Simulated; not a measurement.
Relaxation of [ReO(OH)4]+ (start shape: pentagonal planar). Method: PBE0-D3(BJ)/def2-TZVP with def2 ECPs, restricted.

Input:
```yaml
crystal:
  periodic: [false, false, false]
  atoms:
    - { symbol: Re, position_ang: [0.0837, -0.2575, 0.1758] }
    - { symbol: O, position_ang: [2.1728, -0.2575, 0.1758] }
    - { symbol: H, position_ang: [2.5827, -0.2575, 1.0549] }
    - { symbol: O, position_ang: [0.7292, 1.7293, 0.1758] }
    - { symbol: H, position_ang: [0.8559, 2.1192, -0.7033] }
    - { symbol: O, position_ang: [-1.6064, 0.9704, 0.1758] }
    - { symbol: H, position_ang: [-1.9381, 1.2114, -0.7033] }
    - { symbol: O, position_ang: [-1.6064, -1.4855, 0.1758] }
    - { symbol: H, position_ang: [-1.9381, -1.7264, -0.7033] }
    - { symbol: O, position_ang: [0.6647, -2.0457, 0.1758] }
basis:
  gaussian: { orbitals: def2-TZVP }
hamiltonian:
  xc: pbe0
  dispersion: d3bj
total_charge: 1
magnetization:
  spin_polarized: false
relax:
  f_tol: 0.004
  max_steps: 150
  escape_saddle: false
```

Output:

```
[...]
integrals: 0.15 GiB planned
1326 factors; their error is unknown
mean field: 1.32 GiB planned
mean field -12416.14230004 eV, -456.2848135630 hartree, gradient 1.8e-5 eV, S^2 0.000000; 0 other end points of the search recorded, 0 dependent functions left out
the calculation of the forces begins
reference -12416.14233286 eV, -456.2848147690 hartree; 29, 29 occupied and 190, 190 virtual orbitals, 1326 factors
relax step  22: F+E_penalty+E_count = -12416.32875268 eV  Δ(F+E_penalty+E_count) = -1.275e-2 eV  max|allowed force component| = 2.095e-1 eV/Å  Δτ_max = 0.0780 Å  (42 SCF iters, accepted)
these checks for a lower state are left out or cut short: starts, cluster_reference, orbital_swaps, neighbouring_geometries, increment
integrals: 0.15 GiB planned
1326 factors; their error is unknown
mean field: 1.32 GiB planned
mean field evaluation 224: about -12416.1519 eV, gradient 4.1e-6 eV
mean field -12416.15185074 eV, -456.2851645448 hartree, gradient 4.1e-6 eV, S^2 0.000000; 0 other end points of the search recorded, 0 dependent functions left out
the calculation of the forces begins
reference -12416.15188349 eV, -456.2851657482 hartree; 29, 29 occupied and 190, 190 virtual orbitals, 1326 factors
relax step  23: F+E_penalty+E_count = -12416.33841087 eV  Δ(F+E_penalty+E_count) = -9.658e-3 eV  max|allowed force component| = 7.184e-1 eV/Å  Δτ_max = 0.1457 Å  (44 SCF iters, accepted)
these checks for a lower state are left out or cut short: starts, cluster_reference, orbital_swaps, neighbouring_geometries, increment
integrals: 0.15 GiB planned
1326 factors; their error is unknown
mean field: 1.32 GiB planned
mean field -12416.15995060 eV, -456.2854622091 hartree, gradient 2.3e-5 eV, S^2 0.000000; 0 other end points of the search recorded, 0 dependent functions left out
the calculation of the forces begins
reference -12416.15998335 eV, -456.2854634127 hartree; 29, 29 occupied and 190, 190 virtual orbitals, 1326 factors
relax step  24: F+E_penalty+E_count = -12416.34690350 eV  Δ(F+E_penalty+E_count) = -8.493e-3 eV  max|allowed force component| = 3.743e-1 eV/Å  Δτ_max = 0.0648 Å  (40 SCF iters, accepted)
these checks for a lower state are left out or cut short: starts, cluster_reference, orbital_swaps, neighbouring_geometries, increment
integrals: 0.15 GiB planned
1326 factors; their error is unknown
mean field: 1.31 GiB planned
mean field -12415.96044994 eV, -456.2781306950 hartree, gradient 1.5e-5 eV, S^2 0.000000; 0 other end points of the search recorded, 0 dependent functions left out
the calculation of the forces begins
reference -12415.96048173 eV, -456.2781318632 hartree; 29, 29 occupied and 190, 190 virtual orbitals, 1326 factors
relax step  25: F+E_penalty+E_count = -12416.14617919 eV  Δ(F+E_penalty+E_count) = +2.007e-1 eV  max|allowed force component| = 1.752e0 eV/Å  Δτ_max = 0.1674 Å  (48 SCF iters, rejected (line search))
these checks for a lower state are left out or cut short: starts, cluster_reference, orbital_swaps, neighbouring_geometries, increment
integrals: 0.15 GiB planned
1326 factors; their error is unknown
mean field: 1.32 GiB planned
mean field -12416.16192368 eV, -456.2855347186 hartree, gradient 8.4e-6 eV, S^2 0.000000; 0 other end points of the search recorded, 0 dependent functions left out
the calculation of the forces begins
reference -12416.16195622 eV, -456.2855359144 hartree; 29, 29 occupied and 190, 190 virtual orbitals, 1326 factors
relax step  26: F+E_penalty+E_count = -12416.34870621 eV  Δ(F+E_penalty+E_count) = -1.803e-3 eV  max|allowed force component| = 1.494e-1 eV/Å  Δτ_max = 0.0733 Å  (44 SCF iters, accepted)
these checks for a lower state are left out or cut short: starts, cluster_reference, orbital_swaps, neighbouring_geometries, increment
integrals: 0.15 GiB planned
1326 factors; their error is unknown
mean field: 1.32 GiB planned
mean field evaluation 256: about -12416.1505 eV, gradient 1.4e-4 eV
mean field -12416.15044841 eV, -456.2851130101 hartree, gradient 1.7e-5 eV, S^2 0.000000; 0 other end points of the search recorded, 0 dependent functions left out
the calculation of the forces begins
reference -12416.15048109 eV, -456.2851142109 hartree; 29, 29 occupied and 190, 190 virtual orbitals, 1326 factors
relax step  27: F+E_penalty+E_count = -12416.33725219 eV  Δ(F+E_penalty+E_count) = +1.145e-2 eV  max|allowed force component| = 2.939e-1 eV/Å  Δτ_max = 0.0647 Å  (46 SCF iters, rejected (line search))
these checks for a lower state are left out or cut short: starts, cluster_reference, orbital_swaps, neighbouring_geometries, increment
integrals: 0.15 GiB planned
1326 factors; their error is unknown
mean field: 1.32 GiB planned
mean field -12416.16368288 eV, -456.2855993680 hartree, gradient 2.6e-5 eV, S^2 0.000000; 0 other end points of the search recorded, 0 dependent functions left out
the calculation of the forces begins
reference -12416.16371550 eV, -456.2856005666 hartree; 29, 29 occupied and 190, 190 virtual orbitals, 1326 factors
relax step  28: F+E_penalty+E_count = -12416.35055296 eV  Δ(F+E_penalty+E_count) = -1.847e-3 eV  max|allowed force component| = 2.893e-2 eV/Å  Δτ_max = 0.0315 Å  (41 SCF iters, accepted)
these checks for a lower state are left out or cut short: starts, cluster_reference, orbital_swaps, neighbouring_geometries, increment
integrals: 0.15 GiB planned
1326 factors; their error is unknown
mean field: 1.32 GiB planned
mean field -12416.16370171 eV, -456.2856000598 hartree, gradient 1.6e-5 eV, S^2 0.000000; 0 other end points of the search recorded, 0 dependent functions left out
the calculation of the forces begins
reference -12416.16373433 eV, -456.2856012585 hartree; 29, 29 occupied and 190, 190 virtual orbitals, 1326 factors
relax step  29: F+E_penalty+E_count = -12416.35059869 eV  Δ(F+E_penalty+E_count) = -4.572e-5 eV  max|allowed force component| = 1.025e-2 eV/Å  Δτ_max = 0.0036 Å  (43 SCF iters, accepted)
these checks for a lower state are left out or cut short: starts, cluster_reference, orbital_swaps, neighbouring_geometries, increment
integrals: 0.15 GiB planned
1326 factors; their error is unknown
mean field: 1.32 GiB planned
mean field -12416.16370763 eV, -456.2856002773 hartree, gradient 1.4e-5 eV, S^2 0.000000; 0 other end points of the search recorded, 0 dependent functions left out
the calculation of the forces begins
reference -12416.16374025 eV, -456.2856014760 hartree; 29, 29 occupied and 190, 190 virtual orbitals, 1326 factors
relax step  30: F+E_penalty+E_count = -12416.35060360 eV  Δ(F+E_penalty+E_count) = -4.919e-6 eV  max|allowed force component| = 4.734e-3 eV/Å  Δτ_max = 0.0007 Å  (42 SCF iters, accepted)
these checks for a lower state are left out or cut short: starts, cluster_reference, orbital_swaps, neighbouring_geometries, increment
integrals: 0.15 GiB planned
1326 factors; their error is unknown
mean field: 1.32 GiB planned
mean field -12416.16370744 eV, -456.2856002702 hartree, gradient 1.4e-5 eV, S^2 0.000000; 0 other end points of the search recorded, 0 dependent functions left out
the calculation of the forces begins
reference -12416.16374005 eV, -456.2856014689 hartree; 29, 29 occupied and 190, 190 virtual orbitals, 1326 factors
relax step  31: F+E_penalty+E_count = -12416.35060518 eV  Δ(F+E_penalty+E_count) = -1.576e-6 eV  max|allowed force component| = 2.435e-3 eV/Å  Δτ_max = 0.0005 Å  (40 SCF iters, accepted)
integrals: 0.15 GiB planned
1326 factors; their error is unknown
mean field: 1.32 GiB planned
mean field evaluation 288: about -12416.1396 eV, gradient 4.3e-1 eV
mean field -12416.16370744 eV, -456.2856002702 hartree, gradient 1.4e-5 eV, S^2 0.000000; 1 other end points of the search recorded, 0 dependent functions left out
the calculation of the forces begins
reference -12416.16374005 eV, -456.2856014689 hartree; 29, 29 occupied and 190, 190 virtual orbitals, 1326 factors
Total energy: -12416.35063780 eV, -456.2924698344 hartree
Atom 0 at    -0.194551    -0.048650    -0.112169 Å, force     0.000155    -0.001527     0.000337 eV/Å
Atom 1 at     1.636429    -0.274972     1.000328 Å, force     0.001362     0.002435     0.001219 eV/Å
Atom 2 at     1.553695    -0.518392     1.941817 Å, force    -0.000193    -0.000084     0.000206 eV/Å
Atom 3 at     0.852367     1.279582    -0.828297 Å, force     0.000232    -0.000046    -0.000003 eV/Å
Atom 4 at     0.627108     1.684377    -1.678810 Å, force    -0.000159    -0.000134     0.000048 eV/Å
Atom 5 at    -1.534840     0.935831     0.599977 Å, force    -0.001190     0.000236    -0.000796 eV/Å
Atom 6 at    -1.683119     1.381028     1.444791 Å, force     0.000630     0.000087     0.000829 eV/Å
Atom 7 at    -1.216400    -1.323118    -0.904116 Å, force     0.001138     0.001244    -0.000698 eV/Å
Atom 8 at    -1.106237    -1.718538    -1.781377 Å, force    -0.000679    -0.000611     0.000334 eV/Å
Atom 9 at     1.065547    -1.396948     0.317654 Å, force    -0.001297    -0.001599    -0.001477 eV/Å
Dipole moment:    -0.101664     0.204074     0.179556 e Å
```

Vibrations at the relaxed geometry, end of the output:

```
Atom 1 at     1.636429    -0.274972     1.000328 Å, force     0.001306     0.002521     0.001178 eV/Å
Atom 2 at     1.553695    -0.518392     1.941817 Å, force    -0.000232    -0.000078     0.000200 eV/Å
Atom 3 at     0.852367     1.279582    -0.828297 Å, force     0.000161     0.000095    -0.000094 eV/Å
Atom 4 at     0.627108     1.684377    -1.678810 Å, force    -0.000124    -0.000114     0.000034 eV/Å
Atom 5 at    -1.534840     0.935831     0.599977 Å, force    -0.001067     0.000262    -0.000805 eV/Å
Atom 6 at    -1.683119     1.381028     1.444792 Å, force     0.000640     0.000098     0.000817 eV/Å
Atom 7 at    -1.216400    -1.323119    -0.904116 Å, force     0.001194     0.001395    -0.000752 eV/Å
Atom 8 at    -1.106237    -1.718538    -1.781377 Å, force    -0.000687    -0.000610     0.000335 eV/Å
Atom 9 at     1.065547    -1.396948     0.317654 Å, force    -0.001402    -0.001531    -0.001485 eV/Å
Dipole moment:    -0.101663     0.204072     0.179558 e Å
Vibrations: 127.81 165.68 195.12 235.21 262.88 275.59 317.98 380.20 537.11 618.47 679.43 704.37 745.55 770.30 784.87 828.14 847.83 942.94 978.28 1321.82 3681.41 3765.57 3772.02 3804.73 cm⁻¹, zero-point energy 1.657874 eV
```

Outcome: it rearranges (formed O2–O10), and the centre is five-coordinate with largest angles of 142° and 131°, with a short O···O contact of 1.43 Å; minimum. Spin–orbit coupling is left out, which matters for heavy atoms. Another start of this set ends 77.6 kcal/mol lower at this level (square pyramidal; C1). Bonds are judged by distance (1.2 times the sum of covalent radii, 1.32 for bridging hydrogen, 1.5 where pieces are held stiffly; atoms across a flat four-ring of two O, N, S or halogen bridges, and doubly bridged s-block atoms, are not joined). Atom labels in these lines count from 1, the log counts from 0.
